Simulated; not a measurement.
Reaction (redistribution): `F[SiH2][CH2][AlH2]` + `[AlH2][S][AlH2]` → `F[SiH2][S][AlH2]` + `[AlH2][CH2][AlH2]`

Program: an electronic-structure code. Geometries: PBE0-D4/def2-TZVP. ΔE: electronic, gas phase. CCSD(T)/CBS adds triple-zeta CCSD(T) − MP2 to the extrapolated MP2 energy (def2 sets, frozen cores). DFT in def2-TZVPP. B3LYP here is the variant with VWN-RPA as its local correlation; programs differ in this. HSE06 is defined as in plane-wave codes. Each species was taken in one conformer, which may not be the lowest.

`F[SiH2][CH2][AlH2]`:

```xyz
10

F    -0.402    1.848   -2.064
Si   -0.775    0.720   -0.986
C     0.702    0.211   -0.013
Al    0.428   -1.164    1.348
H    -1.823    1.298   -0.106
H    -1.339   -0.427   -1.744
H     1.458   -0.158   -0.717
H     1.097    1.104    0.487
H     0.625   -2.692    0.971
H     0.030   -0.740    2.823
```

`[AlH2][S][AlH2]`:

```xyz
7

Al   -1.642    0.079    0.393
S     0.274    0.706    1.230
Al    1.666   -0.019   -0.288
H    -1.701   -0.690   -0.987
H    -2.926    0.441    1.240
H     3.197    0.263   -0.021
H     1.133   -0.779   -1.567
```

`F[SiH2][S][AlH2]`:

Cartesian coordinates in Å:
```
F 1.759 0.822 1.000
Si 0.612 1.281 -0.016
S 0.238 -0.237 -1.443
Al -0.807 -1.656 -0.143
H -0.586 1.584 0.797
H 1.104 2.469 -0.746
H -1.111 -1.230 1.346
H -1.210 -3.034 -0.795
```

`[AlH2][CH2][AlH2]`:

Z-matrix (Å, degrees):
```
C
Al 1 1.936
Al 1 1.936 2 118.4
H 1 1.097 2 107.0 3 121.0
H 1 1.098 2 107.0 3 -120.9
H 2 1.589 1 120.1 3 89.4
H 2 1.589 1 120.1 3 -89.3
H 3 1.589 1 120.1 2 89.5
H 3 1.589 1 120.1 2 -89.2
```

```tsv
level	ΔE (kcal/mol)	difference from CCSD(T)/CBS
PBE-D4	10.5	-1.3
r2SCAN-D4	11.2	-0.6
r2SCANh-D4	11.4	-0.4
BHLYP-D4	12.2	0.4
B3LYP	11.6	-0.2
r2SCAN0	11.8	0.0
HSE06	11.5	-0.3
SCS-MP2/def2-QZVPP	11.9	0.1
HF/CBS(def2)	13.5	1.7
MP2/CBS(def2)	11.7	-0.1
CCSD(T)/CBS	11.8	0
```

Largest T1 diagnostic among the species: 0.012.

Leaving LDA and LC-ωPBE aside and taking each functional with its dispersion term where it has one, the values, not all of them listed here, spread over 1.9 kcal/mol, from revPBE-D4 to BHLYP-D4. From PBE to PBE0 (25 % exact exchange), in def2-TZVPP and without D4, ΔE moves by +0.8 kcal/mol.

CCSD(T)/CBS has its own doubt, a few kJ/mol and more with outer-core shells, so smaller differences from it don't rank the levels.

Wall times of runs on species here (7 to 10 atoms): revPBE-D4/def2-TZVPP single point (4 runs), 1.8 to 3.1 s each; LC-wPBE/def2-TZVPP single point (4 runs), 2 to 3.9 s each; BHLYP-D4/def2-TZVPP single point (4 runs), 2.4 to 4.3 s each; r2SCANh-D4/def2-TZVPP single point (4 runs), 3.7 to 8 s each; PBE0-D4/def2-TZVP relaxation (4 runs), 12 to 48 s each; PBE0-D4/def2-TZVP vibrational analysis (4 runs), 63 s to 2.9 min each. They ran on 2 threads of Arm Neoverse V1 or Arm Neoverse V2. The hosts were shared with other jobs. The program was a development build.
